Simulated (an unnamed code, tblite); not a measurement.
Cost and result up the ladder for `Sc1cnc(-c2cnc(-c3cnc(S)nc3)nc2)nc1` (28 atoms). The state is a singlet with charge 0. Geometry: PBE-D4/def2-SVP.

```xyz
28

S    -0.8688    4.9043    5.0409
C    -0.6116    3.6615    3.8193
C     0.0594    2.4371    4.0444
N     0.2255    1.5260    3.0891
C    -0.2756    1.8048    1.8659
C    -0.1017    0.7931    0.8086
C     0.5774   -0.4248    1.0333
N     0.7296   -1.3487    0.0841
C     0.1989   -1.0746   -1.1297
C     0.3524   -2.0946   -2.1810
C    -0.1716   -1.9185   -3.4808
N    -0.0426   -2.8370   -4.4418
C     0.6242   -3.9574   -4.0986
S     0.8281   -5.2128   -5.3244
N     1.1696   -4.2459   -2.9021
C     1.0291   -3.3143   -1.9560
N    -0.4633    0.0588   -1.4568
C    -0.6069    0.9740   -0.4980
N    -0.9278    2.9431    1.5432
C    -1.0912    3.8527    2.5014
H    -0.2476    4.2340    6.0521
H     0.4723    2.1998    5.0433
H     1.0035   -0.6331    2.0299
H    -0.7124   -0.9884   -3.7259
H     0.1575   -4.5061   -6.2770
H     1.4641   -3.5186   -0.9628
H    -1.1450    1.9046   -0.7478
H    -1.6254    4.7810    2.2271
```

The unnamed code on 2 threads of AMD EPYC 7R13 on a shared host and a share (18 GiB) of an NVIDIA H100 80GB HBM3; xTB runs through tblite. Times are rough, summed over both states, and most runs start from the orbitals of an earlier one. PBE0-D4/def2-TZVP serves as the yardstick here, not as an exact answer. The other state is a triplet.

The xTB rows come from tblite. Single mean-field runs in def2-TZVP are fitted with def2-universal-jkfit. HOMO above LUMO, or a gap near zero within one spin, warns that the state may not be the lowest or that an electron is smeared out.

xTB has no spin-polarisation term.

```tsv
level	functions	wall time
GFN1-xTB	106	-
GFN2-xTB	98	-
PBE0-D4/def2-TZVP (with forces)	680	43 s
PBE-D4/def2-TZVP	680	53 s
```

(1) Estimate what each level gives for the vertical triplet (eV).

## Answers

(1) 
```tsv
level	vertical triplet (eV)	difference from PBE0-D4/def2-TZVP (eV)	remarks
GFN1-xTB	2.40	-0.44	–
GFN2-xTB	1.93	-0.91	–
PBE0-D4/def2-TZVP (with forces)	2.84	0.00	–
PBE-D4/def2-TZVP	2.43	-0.40	gap within one spin near zero (triplet)
```
